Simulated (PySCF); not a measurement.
# Spectroscopy problems

Computational details: geometry: GFN2-xTB, shielding tensors at PBE0/pcSseg-1 (GIAO), in PySCF (single conformer, non-relativistic, rapidly exchanging positions averaged, no solvent).

Chemical shifts δ = σref − σ; TMS for ¹H (σref 31.72), ¹³C (σref 186.93), all at this level. Splittings of carbon signals by F and P are missing where no couplings were computed. Where no couplings were computed, multiplicities follow the n + 1 count of equivalent neighbours, and m marks all less simple cases (inequivalent or close neighbours, rings, F or P nearby). Shifts are as computed. Against solution values, carbons near 30 ppm lie about +3 ppm off and those near 130 ppm about +5 ppm; carbons on Cl a further +6 ppm. Of 1211 compounds with measured shifts, 218 miss one by over three times the rms of a fit or turn the order of signals round; such compounds aren't used in these exercises. Carbons bonded to Cl come out too deshielded. OH and NH positions are gas-phase values without hydrogen bonding to other molecules.

Task: C₆H₁₂F₃N. ¹H NMR (400 MHz, computed): δ 3.31 (m, 2H), 1.18 (s, 9H), 0.34 (br s, 1H). ¹³C{¹H} NMR (computed): δ 135.3 (C), 51.4 (C), 49.7 (CH2), 30.5 (CH3). Give a structure.

Result: `InChI=1S/C6H12F3N/c1-5(2,3)10-4-6(7,8)9/h10H,4H2,1-3H3`. Rings plus π bonds: 0. 4 carbon signals for 6 carbons: some carbons are equivalent by symmetry or fast rotation. Carbon types of the structure: 2 × C, 1 × CH2, 3 × CH3, leaving 1 H on heteroatoms. δC 135.3: CF3 carbon; 3 electronegative neighbours deshield it. δC 51.4: fully substituted sp3 carbon bonded to N; the inductive effect lowers its shielding. δC 30.5: methyl carbon; a saturated carbon with 1 carbon neighbour and no heteroatom attached. δH 0.34: hydrogen on an amine nitrogen; exchangeable; this is the value without hydrogen bonding to other molecules.

This is the structure that produced the data.

Task: C₆H₁₁ClO₂Si. ¹H NMR (300 MHz, computed): δ 7.41 (s, 1H), 5.54 (q, 1H), 5.18 (s, 3H), 2.25 (s, 3H), 1.63 (d, 3H). ¹³C{¹H} NMR (computed): δ 195.9 (C), 163.8 (CH), 137.2 (C), 54.5 (CH), 26.3 (CH3), 24.8 (CH3). Identify the compound.

Result: SMILES CC(=O)/C(=C/O[SiH3])[C@@H](C)Cl. The formula gives 2 degrees of unsaturation (no ring in the answer). 6 carbon signals for 6 carbons: no two carbons are equivalent. Carbon types of the structure: 2 × C, 2 × CH, 2 × CH3, leaving 3 H on heteroatoms. δC 195.9: ketone carbonyl carbon; low-lying n→π* states of the double bond to the heteroatom give a large paramagnetic term (-254 ppm). δC 163.8: alkene carbon bearing oxygen; an sp2 carbon further deshielded by the attached heteroatom. δC 137.2: β carbon of an enol-ether or enamine type C=C. δH 2.25: hydrogen on a methyl carbon α to a carbonyl; α to C=O.

The data come from this structure; uniqueness wasn't tested.

Cost: of two timed runs behind this (PBE0/pcSseg-1 NMR shielding; inputs of 21 to 22 atoms), the shorter needed 32 s of wall time and the longer 2.8 min, on one thread of Intel Xeon at 2.5 GHz (where recorded). Some hosts were shared with other jobs.
